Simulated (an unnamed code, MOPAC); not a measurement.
Molecule: TeF3, charge 0, multiplicity 2. SMILES: F[Te](F)F
Structure (B3LYP-D3(BJ)/def2-TZVP (unnamed code) minimum search):
```xyz
4

Te    -0.0002    -0.2213     0.1277
F     -1.9117    -0.2539    -0.2983
F      0.0010     1.4032    -0.8097
F      1.9116     0.1291     0.3703
```
Charge 0, spin multiplicity 2.

Unscaled harmonic wavenumbers (cm⁻¹) in rising order, each level at its own stationary point reached from this structure, which stays planar and T-shaped (C2v) at all three levels; the order of modes can differ between levels, and a negative number is imaginary. B3LYP-D3(BJ)/def2-TZVP (unnamed code): 30, 181, 291, 550, 561, 659.

AM1 (MOPAC): -153, 259, 368, 973, 1090, 1097. Zero-point energy 5.4 against 3.2 kcal/mol; where all levels lie over 400 cm⁻¹, the wavenumbers are on average 1.793 times those of B3LYP-D3(BJ)/def2-TZVP. This level finds the structure a saddle point. The zero-point energy leaves imaginary modes out.

HF/6-31G* with LANL2DZ past Ar (unnamed code): -84, 274, 395, 625, 632, 753. Zero-point energy 3.8 against 3.2 kcal/mol; where all levels lie over 400 cm⁻¹, the wavenumbers are on average 1.135 times those of B3LYP-D3(BJ)/def2-TZVP. This level finds the structure a saddle point. The zero-point energy leaves imaginary modes out.
